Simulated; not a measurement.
Reactions of `C=C(N)CBr`.

Program: an electronic-structure code. Geometries: PBE0-D4/def2-TZVP. ΔE: electronic, gas phase. CCSD(T)/CBS adds triple-zeta CCSD(T) − MP2 to the extrapolated MP2 energy (def2 sets, frozen cores). This one scheme is used for every species, atoms too. Functionals use def2-TZVPP. No spin–orbit coupling; open shells (•) take unrestricted orbitals. Spin–orbit coupling would lower the free atoms: a little for C; clearly for Br. def2 core potentials past Kr. For Br, Ge, I outer-core shells are correlated without core-valence functions, so the limit isn't a true one: a few kJ/mol of doubt a bond, and 10 to 20 or more in all where bonds break to atoms. Scalar relativity is left out up to krypton. One conformer a species, not always the lowest.

```tsv
reaction	B2PLYP (kJ/mol)	MP2/CBS(def2) (kJ/mol)	PBE-D4 (kJ/mol)	CCSD(T)/CBS(def2) (kJ/mol)
`C=C(N)CBr` + H–F → `C=C(N)CF` + HBr	28	54	32	40
`C=C(N)CBr` + HI → `C=C(N)CI` + HBr	-9	-19	-11	-15
`C=C(N)CBr` → Br• + 3 C• + 6 H• + N•	4161	4276	4335	4201
`C=C(N)CBr` → `N/C=C/CBr`	3	10	1	10
`C=C(N)CBr` + `[OH][GeH3]` → `C=C(N)[O][GeH3]` + `CBr`	21	34	22	27
`C=C(N)CBr` → `C=C(N)Br` + `[CH2]` (triplet)	444	467	458	456
`C=C(N)CBr` + H₂ → `C=CCBr` + NH₃	-56	-50	-40	-56
`C=C(N)CBr` → `CC(=N)CBr`	-7	-5	-2	-9
`C=C(N)CBr` + CH₃NH₂ → `C=C(N)NC` + `CBr`	4	11	4	10
```

Largest T1 diagnostic: 0.012, for `C=C(N)[O][GeH3]`.

Wall times of runs on species here (2 to 13 atoms): PBE-D4/def2-TZVPP single point (18 runs), 0.1 to 3.4 s each; CCSD(T)/def2-TZVPP single point (18 runs), 0.1 s to 7.1 min each. They ran on 2 to 4 threads of various AMD EPYC, Arm Neoverse and Intel Xeon processors (where recorded). Some hosts were shared, and the program was a development build.
